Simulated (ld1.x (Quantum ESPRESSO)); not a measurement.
## Cutoff test, Fm, TM

ld1.x (Quantum ESPRESSO) 7.5 input, shortened:

```
&input
   title='Fm', zed=100., rel=1, dft='PZ', iswitch=3,
   config='[Rn] 5f12 6d0 7s0 7p0'
 /
 &inputp
   pseudotype=2, tm=.true., lloc=2,
   nlcc=.true., rcore=0.70
 /
4
7S  1  0   0.00   0.00  2.20  2.20  0.0
7P  2  1   0.00   0.00  2.80  2.80  0.0
5F  4  3  12.00   0.00  1.25  1.25  0.0
6D  3  2   0.00   0.00  3.70  3.70  0.0
 &test
   configts(1)='5f12 6d0 7s0 7p0'
 /
```

The pseudo-atom Hamiltonian at the reference potential is diagonalised in spherical Bessel functions j_l(qr) that vanish at 20 bohr, with q² up to the cutoff. All-electron valence levels (Ry): 7s -1.1680, 7p -0.7275, 5f -1.4663, 6d -0.9745.

Problem. How do the lowest levels (Ry) of each channel move with the cutoff, and are there ghosts?

Solution.

```tsv
cutoff (Ry)	s #1	s #2	s #3	p #1	p #2	f #1	d #1	Σ f·Δε (mRy)
8	-1.1857	-0.8449	-0.4377	-0.6950	-0.3180	-0.2917	-0.9581	14095.9
21	-1.2565	-1.1656	-0.4484	-0.7206	-0.4206	-0.2947	-0.9745	14059.6
50	-1.2609	-1.1675	-0.4486	-0.7274	-0.4438	-0.3092	-0.9745	13885.4
90	-1.2616	-1.1679	-0.4486	-0.7275	-0.4441	-1.1221	-0.9745	4131.4
180	-1.2617	-1.1680	-0.4486	-0.7275	-0.4442	-1.4661	-0.9745	2.8
350	-1.2617	-1.1680	-0.4486	-0.7275	-0.4442	-1.4663	-0.9745	0.0
400	-1.2617	-1.1680	-0.4486	-0.7275	-0.4442	-1.4663	-0.9745	0.0
```

Result: ghost states, extra bound levels that the all-electron valence spectrum of the same l lacks: s at -17.2 eV, p at -6.0 eV (a true bound ghost makes a file unfit for plane-wave use); 10 mRy is reached at 180 Ry and 1 mRy at 260 Ry.

3 of 9 tests not solved or not reliable.

Time and hardware: the run behind this needed 6.3 s on one thread (processor not recorded).
